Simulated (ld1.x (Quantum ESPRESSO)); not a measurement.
Building the ultrasoft potential for plutonium (Pu) (LDA (PZ), scalar-relativistic).

plutonium (Pu), ultrasoft, made with ld1.x (Quantum ESPRESSO) 7.5 (LDA (PZ), scalar-relativistic). Core [Xe] 4f14 5d10 6s2, reference 5f6 6p6 6d0 7s0 7p0 (charge +2). Waves: 7s (bound, empty): rcut 2.45, rcutus 2.75 bohr; 7s channel at -0.7 Ry: rcut 2.45, rcutus 2.75 bohr; 6p (bound): rcut 0.60, rcutus 0.80 bohr; 7p (bound, empty): rcut 0.60, rcutus 0.80 bohr; 6d (bound, empty): rcut 1.10, rcutus 1.20 bohr; 6d channel at 0.2 Ry: rcut 1.10, rcutus 1.20 bohr; 5f (bound): rcut 1.05, rcutus 1.30 bohr; 5f channel at 0.35 Ry: rcut 1.05, rcutus 1.30 bohr. Local part: all-electron potential smoothed inside 1.90 bohr (lloc = -1). Core correction: a·sin(br)/r model core, default radius (core density twice the valence density). Augmentation charge: built from norm-conserving waves at rcut, not smoothed further.

Question: Does the generator finish with these settings?

Answer: No. ld1.x (Quantum ESPRESSO) 7.5 stopped with "run_pseudo: Errors in PS-KS equation": the pseudo-atom solver did not find the valence states with the expected number of nodes, which is the usual sign of a ghost state. The 6p radius of 0.60 bohr lies inside the outermost node of the all-electron wave at 0.85 bohr. Before that it printed "Warning: n=2, l=1 expected 0 nodes, found 1".

The run behind this lasted 1.6 s of wall time on one thread (processor not recorded).
